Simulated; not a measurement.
The numbers below are computed, except where a source is named.
The hassium ion Hs2+, configuration [Rn] 5f14 6d4 7s2 (not the ground configuration).

Level of theory: Dirac Kohn-Sham, PBE, spin-unpolarised, spherical densities, finite nucleus; open shells fill j = l - 1/2 first; Fermi nuclear charge, rms radius 5.97 fm (estimated from 0.836 A^(1/3) + 0.57 fm) (a radial shooting solver on a logarithmic mesh with Libxc functionals).

Energy parts (hartree):
| part | energy |
|---|---|
| total | -42860.3836 |
| kinetic | 58844.9578 |
| electron-nucleus | -116459.2635 |
| Hartree | 15406.0184 |
| exchange-correlation | -652.0963 |

Orbitals (lengths in bohr, moments of r in powers of bohr; r(90%) holds 90 % of the orbital's charge):
orbital  occ.  eigenvalue (hartree)   <1/r>  r(90%)
1s1/2       2             -6375.756   169.8  0.0199
2s1/2       2             -1273.086   44.90  0.0695
2p1/2       2             -1238.218   45.29  0.0589
2p3/2       4             -913.6512   27.52  0.0759
3s1/2       2             -337.8521   15.89   0.169
3p1/2       2             -320.9941   15.89   0.161
3p3/2       4             -243.1888   11.16   0.193
3d3/2       4             -216.7357   11.06   0.171
3d5/2       6             -202.8342   10.30   0.179
4s1/2       2             -94.77307   6.783   0.351
4p1/2       2             -86.63474   6.698   0.349
4p3/2       4             -64.80335   5.086   0.407
4d3/2       4             -52.08566   4.917   0.405
4d5/2       6             -48.42488   4.647   0.420
4f5/2       6             -31.69631   4.427   0.405
4f7/2       8             -30.63651   4.326   0.412
5s1/2       2             -24.02005   3.118   0.688
5p1/2       2             -20.46907   3.013   0.707
5p3/2       4             -14.42176   2.387   0.826
5d3/2       4              -9.24082   2.177   0.899
5d5/2       6              -8.36801   2.066   0.938
5f5/2       6              -2.39626   1.649    1.21
5f7/2       8              -2.23114   1.605    1.24
6s1/2       2              -4.56154   1.347    1.45
6p1/2       2              -3.36580   1.231    1.58
6p3/2       4              -2.23687  0.9641    1.94
6d3/2       4              -0.92500  0.7069    2.71
6d5/2       0              -0.83994  0.6612    2.88
7s1/2       2              -0.89313  0.5145    3.54

The highest occupied level is 7s1/2 at -24.303 eV. The electron density at the nucleus is 2.46e+07 e/bohr^3. The density falls to 0.001 e/bohr^3 at r = 4.06 bohr. Summed over all electrons, <r^2> = 63.03 bohr^2, which gives a Langevin (diamagnetic) susceptibility term of -49.9 x 10^-6 cm^3/mol.

The calculation behind this took 0.16 s of wall time on one thread (processor not recorded).
